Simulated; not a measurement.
Ideal-gas functions of `C=NB[SeH]` at 800 K and 1 bar, from a frequency run at PBE0-D4/def2-TZVP.

Molar mass 119.82 g/mol, point group Cs (symmetry number 1), electronic degeneracy 1, moments of inertia 20.425, 265.43, 282.344 u Å². Harmonic wavenumbers (cm⁻¹, unscaled): 101, 140, 272, 390, 496, 633, 762, 815, 976, 1076, 1187, 1189, 1534, 1960, 2461, 2648, 3027, 3098.

Use S(trans) = R[1.5 ln M + 2.5 ln T − 1.1517]; rotational temperatures θ = 24.2544 K / I; S(rot) = R[ln(√π/σ · √(T³/θAθBθC)) + 1.5]; for each mode x = 1.438777 ν̃/T, S = R[x/(eˣ − 1) − ln(1 − e⁻ˣ)] and H = RT x/(eˣ − 1); 1 cm⁻¹ = 0.0119627 kJ/mol; R = 8.31446 J/(mol·K).

Q: By hand: the entropy, in J/(mol·K).

A: Translation 189.1. Rotation: θ = 1.1875, 0.0914, 0.0859 K, giving 120.0. Vibration, mode by mode: 22.51, 19.80, 14.34, 11.43, 9.53, 7.67, 6.32, 5.84, 4.63, 4.01, 3.43, 3.42, 2.10, 1.14, 0.55, 0.41, 0.23, 0.21, in all 117.6. Electronic 0.0. Sum 426.7 J/(mol·K).

Q: By hand: H − E and G − E in kJ/mol, counted from the electronic energy.

A: Zero-point energy ½ × 22765 × 0.0119627 = 136.2; thermal vibration 46.7; translation, rotation and pV give 4 RT = 26.6. H − E = 209.5 kJ/mol, and G − E = 209.5 − 800 × 426.7/1000 = -131.9 kJ/mol.

Vibration gives 28 % of the entropy, 42.3 J/(mol·K) of it from the modes under 150 cm⁻¹: soft modes count most, and the harmonic formula is weakest for them. The sum counts one conformer and one mirror image; others add a mixing term.

Wall times of runs on this molecule (8 atoms): PBE0-D4/def2-TZVP relaxation, 45 s; PBE0-D4/def2-TZVP vibrational analysis, 2.5 min. They ran on 2 threads of Arm Neoverse V1. The hosts were shared, and the program was a development build.
